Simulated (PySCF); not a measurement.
HBF, charge +1, singlet, geometry from GFN2-xTB (a state made from the parent by changing its charge).

Input for PySCF:
```python
from pyscf import gto, scf, dft, solvent

mol = gto.M(
    atom='''
B    -0.00000000   -0.00000000   -0.64034455
F     0.00000000    0.00000000    0.55728834
H    -0.00000000   -0.00000000   -1.81387235
''',
    basis='def2-svp',
    charge=1,
    verbose=3,
)

mf = dft.RKS(mol)
mf.xc = 'pbe'
mf = mf.PCM()
mf.with_solvent.method = 'IEF-PCM'
mf.with_solvent.eps = 46.826
mf.kernel()
```

### Question
What does this run give for the HOMO energy, number of basis functions?

### Answer

The HOMO energy comes out as -14.43 eV and the number of basis functions is 33.
